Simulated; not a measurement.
**Relative stability**

Two relaxed structures of C3H5B, singlet (PBE0-D4/def2-TZVP; forces vanish, vibrations not checked).

A:

```xyz
9
angstrom
B -1.3922 -0.7048 0.2725
C -1.0591 0.7077 0.0869
C -0.0308 -0.1645 0.1218
C 1.4400 -0.2045 0.0315
H -2.1654 -1.5876 0.4247
H -1.2206 1.7719 -0.0275
H 1.8845 0.7831 -0.1093
H 1.7429 -0.8508 -0.7966
H 1.8552 -0.6543 0.9373
```

B:

| atom | x (Å) | y (Å) | z (Å) |
| --- | --- | --- | --- |
| B1 | -0.6818 | 0.2380 | 0.0240 |
| C2 | -1.9362 | -0.0235 | 0.5393 |
| C3 | 0.6958 | 0.4853 | -0.5403 |
| C4 | 1.7239 | -0.2984 | -0.1968 |
| H5 | -2.5102 | -0.9005 | 0.2569 |
| H6 | -2.4219 | 0.6318 | 1.2555 |
| H7 | 0.8581 | 1.2566 | -1.2903 |
| H8 | 2.7051 | -0.1949 | -0.6515 |
| H9 | 1.6099 | -1.0821 | 0.5450 |

Program: an electronic-structure code. Basis: def2-TZVPP. Cores are frozen in the correlated methods. B3LYP uses VWN-RPA correlation.

**Question.** Which structure is lower at CCSD(T), and by how much? (An estimate is asked for; the value comes from the calculation.)

**Answer.** Computed: A, by 10.93 kcal/mol (electronic energy, against the other). By their contacts, A is C₃H₅B ([CH3][C]1[BH][CH]1) and B is C₃H₅B ([CH2][B][CH][CH2]).

All methods give the same order:

```csv
method,E(B) − E(A) (kcal/mol)
PBE-D4,12.15
r2SCAN-D4,13.01
PBE0-D4,15.05
B3LYP-D4,9.67
wB97M-V,13.26
HF,13.14
MP2,14.52
CCSD,11.55
CCSD(T),10.93
```

The T1 diagnostic stays at or below 0.014. The restricted Hartree–Fock reference is unstable towards an unrestricted one at one or more of these structures.

Labels in which every atom is bracketed show which atoms are joined, not bond orders.

For scale, one of the runs: CCSD(T)/def2-TZVPP, 194 basis functions, launched by `dft run in.yaml --threads 2 --pin off --events-out ev --progress --plain --max-ram 4352MiB`. The run took 38 s on 2 CPU threads of an Intel Xeon Platinum 8259CL (shared host), with 2.3 GiB of host memory at its peak.
